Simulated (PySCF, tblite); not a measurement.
Isomers of C6H9NSSi, one GFN2-xTB conformer each. Single-point energies are computed at PBE0/pcSseg-1 (PySCF, gas phase, no added dispersion term), electronic only.

```csv
SMILES,GFN2-xTB relative energy (kcal/mol)
[SiH3]NC(=S)C#CC1CC1,22.9
CS/C=C\C(C#N)=C/[SiH3],53.5
CS[Si]1(/C=C/C#N)CC1,68.4
CC(=S)[SiH2]n1cccc1,0.0
```

Conformers: `[SiH3:1][NH:2][C:3](=[S:4])[C:5]#[C:6][CH:7]1[CH2:8][CH2:9]1` with Si1–N2–C3–S4 -1°; `[CH3:1][S:2]/[CH:3]=[CH:4]\[C:5]([C:6]#[N:7])=[CH:8]/[SiH3:9]` with C1–S2–C3–C4 180°, C3–C4–C5–C6 -1°; `[CH3:1][S:2][Si:3]1(/[CH:4]=[CH:5]/[C:6]#[N:7])[CH2:8][CH2:9]1` with C1–S2–Si3–C4 -173°, S2–Si3–C4–C5 0°; `[CH3:1][C:2](=[S:3])[SiH2:4][n:5]1[cH:6][cH:7][cH:8][cH:9]1` with C1–C2–Si4–N5 48°, C2–Si4–N5–C6 -144°.

Problem. What does PBE0/pcSseg-1 give for the same structures?

Solution. 
| SMILES | PBE0/pcSseg-1 E (Eh) | PBE0/pcSseg-1 (kcal/mol) | GFN2-xTB (kcal/mol) | point group |
| --- | --- | --- | --- | --- |
| CC(=S)[SiH2]n1cccc1 | -975.80872 | 0.0 | 0.0 | C1 |
| CS[Si]1(/C=C/C#N)CC1 | -975.77606 | 20.5 | 68.4 | C1 |
| CS/C=C\C(C#N)=C/[SiH3] | -975.74708 | 38.7 | 53.5 | near Cs |
| [SiH3]NC(=S)C#CC1CC1 | -975.74501 | 40.0 | 22.9 | C1 |

Both levels put the same isomer lowest; measured from each level's own lowest isomer, the values differ by up to 47.9 kcal/mol (CS[Si]1(/C=C/C#N)CC1: 68.4 against 20.5). As drawn, the lowest has an aromatic ring and an Si–C bond, which the highest lacks; the highest has a three-membered ring, a C≡C bond and an N–H bond, which the lowest lacks. Neighbours under 2.5 kcal/mol apart (CS/C=C\C(C#N)=C/[SiH3] and [SiH3]NC(=S)C#CC1CC1) can change places with a better method, another conformer or zero-point energy.

Problem. Which frontier levels, dipoles and rotational constants go with these structures?

Solution. 
| SMILES | HOMO (eV, PBE0/pcSseg-1) | LUMO (eV) | dipole (D) | A, B, C (MHz) |
| --- | --- | --- | --- | --- |
| CC(=S)[SiH2]n1cccc1 | -6.43 | -2.68 | 1.61 | 2865, 630.5, 591.6 |
| CS[Si]1(/C=C/C#N)CC1 | -6.68 | -2.08 | 5.48 | 1986, 614.9, 490.0 |
| CS/C=C\C(C#N)=C/[SiH3] | -6.34 | -2.12 | 4.37 | 2341, 562.4, 457.2 |
| [SiH3]NC(=S)C#CC1CC1 | -6.31 | -1.76 | 4.17 | 3376, 443.9, 406.7 |

Problem. What happens when harmonic zero-point energies from GFN2-xTB frequencies are added?

Solution. 
```csv
SMILES,ZPE (kcal/mol),electronic (kcal/mol),with ZPE (kcal/mol)
CC(=S)[SiH2]n1cccc1,82.1,0.0,0.0
CS[Si]1(/C=C/C#N)CC1,83.2,20.5,21.6
CS/C=C\C(C#N)=C/[SiH3],78.0,38.7,34.5
[SiH3]NC(=S)C#CC1CC1,80.3,40.0,38.1
```

The zero-point energies span 5.2 kcal/mol. The order is unchanged.

Wall time of the runs with 18 atoms in the input: PBE0/pcSseg-1 NMR shielding in PySCF (4 runs), 55 s to 2.5 min each. They ran on one thread of various Arm Neoverse and Intel Xeon processors. The times give a sense of scale. The hosts were shared with other jobs, which can slow a run.
